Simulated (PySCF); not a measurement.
These 4 structures share the formula C4HF5. Theory: PySCF 2.14.0, PBE0-D3(BJ)/def2-SVP geometry optimisation, gas phase. One conformer each; no zero-point energy, no entropy. No frequencies were run at this level. Point groups hold within 0.08 Å.

Task: Order them by energy at this level, lowest first, and give relative energies in kJ/mol.
A. `FC1=C(F)C(F)(F)[C@@H]1F`
B. `[F:1]/[CH:2]=[C:3](\[F:4])[C:5]([F:6])=[C:7]([F:8])[F:9]` with C2–C3–C5–F6 1°
C. `FC(F)(C(F)(C#C)F)F`
D. `FC(F)C#CC(F)(F)F`

Result: A (0.0), C (6.6), D (9.6), B (31.5).

As drawn, the lowest has a four-membered ring, which the highest lacks. Neighbours about 10 kJ/mol apart or less (FC1=C(F)C(F)(F)[C@@H]1F and C#CC(F)(F)C(F)(F)F; C#CC(F)(F)C(F)(F)F and FC(F)C#CC(F)(F)F) can change places with a better method, another conformer or zero-point energy.

```csv
SMILES,E (Eh),E rel (kJ/mol),dipole (D),point group,"A, B, C (MHz)"
FC1=C(F)C(F)(F)[C@@H]1F,-651.02725,0.0,1.53,C1,"1918, 1649, 1090"
C#CC(F)(F)C(F)(F)F,-651.02473,6.6,2.29,Cs,"2253, 1510, 1329"
FC(F)C#CC(F)(F)F,-651.02360,9.6,1.63,Cs,"3631, 650.9, 619.3"
F/C=C(\F)C(F)=C(F)F,-651.01526,31.5,1.03,–,"3210, 985.5, 754.1"
```

Cost: 4 timed runs behind this (PBE0-D3(BJ)/def2-SVP geometry optimisation; inputs of 10 atoms) took 56 to 97 s of wall time each, on one thread of Arm Neoverse V1 or Arm Neoverse V2 (where recorded). Some hosts were shared with other jobs, which can slow a run.
